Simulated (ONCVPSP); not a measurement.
Configuration tests for astatine (ONCV)

At (Z = 85), optimised norm-conserving Vanderbilt (ONCV), made with ONCVPSP 4.0.1 (PW91, scalar-relativistic). Core [Xe] 4f14 5d10, reference 6s2 6p5. Waves: 6s: rc 1.85 bohr, ncon 3, nbas 7, qcut 3.3 1/bohr, 1 projector; 6p: rc 1.90 bohr, ncon 3, nbas 6, qcut 3.6 1/bohr, 2 projectors, debl 0.9 Ha; d scattering state at 0.19 Ha: rc 2.00 bohr, ncon 3, nbas 6, qcut 4 1/bohr, 2 projectors, debl 0.8 Ha. Local part: polynomial inside 1.80 bohr (lpopt 5, dvloc0 0 Ha). Core correction: Teter function, fcfact 2, rcfact 1.65.

Energies are relative to the spin-unpolarised reference configuration 6s2 6p5; without spin polarisation the order of configurations can differ from experiment. Not all tests gave a result: 1 of 4 tests not solved or not reliable.

```tsv
valence configuration	charge	ΔE all-electron (eV)	error AE − PS (meV)
6s2 6p4	+1	10.542	-30
6s2 6p3	+2	29.317	-152
6s2 6p2	+3	57.032	-430
```

Levels in the configuration 6s2 6p3:

```tsv
level	all-electron (eV)	pseudo (eV)
6s	-37.340	-37.525
6p	-23.153	-23.331
```

Note: ghosts flagged at negative energy: s at -28.1 eV, d at -32.8 eV; GHOST(+) flagged for p at 70.2 eV. A true bound ghost makes a file unfit for plane-wave use.

Time and hardware: the ONCVPSP run behind this needed 6.2 s of wall time on one thread (processor not recorded).
